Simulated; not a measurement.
Values are calculated unless marked as measured or tabulated.
All-electron atom: a nucleus of charge 103.6 with 103 electrons in [Rn] 5f14 7s2 7p1. Level of theory: scalar-relativistic Kohn-Sham, LDA (Slater exchange, Perdew-Wang correlation), spin-unpolarised, spherical densities, point nucleus (a radial shooting solver on a logarithmic mesh with Libxc functionals).

Radial electron density D(r) = 4 pi r^2 rho(r):

r (bohr),D(r) (e/bohr)
0.0005685,22.84
0.0007891,33.45
0.001095,48.07
0.001521,67.32
0.002111,90.99
0.002907,116.4
0.004036,140.4
0.005602,155.2
0.007777,154.6
0.0108,141.4
0.01487,134.6
0.02064,156.9
0.02865,199.4
0.03977,207.3
0.05521,172.8
0.07603,180.7
0.1055,207.1
0.1465,152.8
0.2034,146.1
0.2801,144.1
0.3888,71.74
0.5398,58.81
0.7493,46.05
1.04,25.07
1.432,11.98
1.989,3.940
2.76,1.504
3.832,0.7800
5.32,0.2605
7.326,0.04524
10.17,0.002784

D(r) has 5 maxima, at r = 0.00652, 0.0353, 0.101, 0.241, 0.553 bohr, and minima at 0.0142, 0.0628, 0.175, 0.483 bohr, inside which lie 1.81, 10.69, 30.33, 63.31 electrons.

Time and hardware: the calculation behind this took 0.21 s on one thread (processor not recorded).
